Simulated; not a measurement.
Program: an electronic-structure code.

Input file:

```yaml
crystal:
  periodic: [false, false, false]
  atoms:
    - { symbol: O, position_ang: [0.42801, 0.963853, 1.657501] }
    - { symbol: Si, position_ang: [0.525557, -0.449546, 0.774605] }
    - { symbol: Cl, position_ang: [0.144248, -2.01639, 2.084919] }
    - { symbol: C, position_ang: [-0.775745, -0.460316, -0.586381] }
    - { symbol: Te, position_ang: [-0.7045, 1.430556, -1.70156] }
    - { symbol: H, position_ang: [0.12695, 1.709267, 1.095831] }
    - { symbol: H, position_ang: [1.889613, -0.678853, 0.196466] }
    - { symbol: H, position_ang: [-0.684232, -1.302756, -1.298697] }
    - { symbol: H, position_ang: [-1.793357, -0.483255, -0.14509] }
    - { symbol: H, position_ang: [0.926455, 1.236138, -2.074692] }
basis:
  gaussian: { orbitals: def2-SVP }
hamiltonian:
  xc: pbe
  dispersion: d4
neb:
  order_check: false
  images: 4
  f_tol: 0.05
  max_iterations: 8
  climbing: false
  final_atoms:
    - { symbol: O, position_ang: [0.97955941, 0.80124194, 1.16404577] }
    - { symbol: Si, position_ang: [0.90338305, -1.07426854, 0.32937735] }
    - { symbol: Cl, position_ang: [-0.12061398, -1.69903789, 2.16782962] }
    - { symbol: C, position_ang: [-0.72754905, -0.57907117, -0.6577848] }
    - { symbol: Te, position_ang: [-0.40986188, 1.27213373, -1.78873452] }
    - { symbol: H, position_ang: [0.32693685, 0.73044071, 1.90043694] }
    - { symbol: H, position_ang: [0.58290346, 1.42457559, 0.47524462] }
    - { symbol: H, position_ang: [-1.01472314, -1.36753431, -1.38295463] }
    - { symbol: H, position_ang: [-1.60083509, -0.3723264, -0.00245925] }
    - { symbol: H, position_ang: [1.16379938, 0.81254435, -2.2020991] }
  initial_path: idpp
  optimiser: cg
```

Run as:

```bash
$ dft run input.yaml --threads 2 --pin off --max-ram 3072MiB --backend cpu --events-out ev --progress --plain --runs-dir out
```

Question: Does this input run?

Answer: The program refused the input.

```
Error: YAML parse error: error: line 37 column 14: unknown variant `cg`, expected one of quadratic_models, fire, lbfgs
  --> <input>:37:14
   |
35 |     - { symbol: H, position_ang: [1.16379938, 0.81254435, -2.2020991] }
36 |   initial_path: idpp
37 |   optimiser: cg
   |              ^ unknown variant `cg`, expected one of quadratic_models, fire, lbfgs
```

Cost: the PBE-D4/def2-SVP path search behind this (10 atoms in its input) lasted 0.02 s of wall time on 2 threads of Arm Neoverse V2. The host was shared, and the program was a development build.
